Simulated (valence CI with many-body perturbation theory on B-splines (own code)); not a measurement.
# Which ion has this spectrum?

A relativistic CI+MBPT calculation for an atom or ion with 23 electrons gives these levels (× 10³ cm⁻¹):

```tsv
J	Parity	E	g
5/2	even	0.00	1.20
5/2	even	2118.6	1.30
11/2	even	2233.4	1.07
7/2	even	2236.7	1.15
3/2	even	2272.8	1.09
9/2	even	2316.8	1.11
5/2	even	2374.3	1.11
7/2	even	2419.5	1.05
1/2	even	2449.8	1.67
3/2	even	2664.9	0.80
5/2	even	4344.7	1.33
11/2	even	4431.1	1.08
7/2	even	4445.5	1.20
9/2	even	4461.2	1.13
```

The energies are calculated, and their last digits are not significant.

Question: Which is it?
A. Fm77+
B. Cm73+
C. Bk74+
D. Es76+

Answer: D. Es76+, ground level (3d3/2^4 3d5/2) J=5/2.

Cost: the run behind this took 38 s (wall time) on one thread of Intel Xeon at 2.3 GHz. The host was shared with other jobs, which can slow a run.
